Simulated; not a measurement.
Effect of the nuclear size on neutral astatine, [Hg] 6p5. Method: Dirac Kohn-Sham, BLYP, spin-unpolarised, spherical densities, finite nucleus; open shells fill j = l - 1/2 first; Fermi nuclear charge, rms radius 5.5391 fm; computed with a radial shooting solver on a logarithmic mesh with Libxc functionals. The rms radius is varied about that value; shifts are against it.

| rms radius (fm) | total energy shift (eV) | density at nucleus (e/bohr^3) | 1s1/2 shift (meV) | 2s1/2 shift (meV) | 5s1/2 shift (meV) | 6s1/2 shift (meV) | 6p1/2 shift (meV) | 6p3/2 shift (meV) |
|---|---|---|---|---|---|---|---|---|
| 4.5199 | -59.8 | 3.858e+06 | -23600 | -3700 | -48.9 | -6.86 | 0.265 | 0.523 |
| 5.2677 | -16.6 | 3.589e+06 | -6540 | -1030 | -13.5 | -1.90 | 0.073 | 0.145 |
| 5.5391 | 0 | 3.505e+06 | 0.000 | 0.000 | 0.000 | 0.000 | 0.000 | 0.000 |
| 5.9158 | 23.7 | 3.398e+06 | 9370 | 1470 | 19.4 | 2.72 | -0.105 | -0.207 |
| 6.2426 | 45.0 | 3.312e+06 | 17800 | 2780 | 36.7 | 5.15 | -0.198 | -0.393 |

Slopes of the eigenvalues against <r^2> in GHz/fm^2, as finite differences over the two radii next to the reference (eigenvalue slopes, not the field-shift constants of lines): 1s1/2 531000, 2s1/2 83200, 5s1/2 1100, 6s1/2 154, 6p1/2 -5.93, 6p3/2 -11.7.

Timing: 5 timed runs behind this took 0.18 to 0.21 s of wall time each (median 0.19 s), on one thread (processor not recorded).
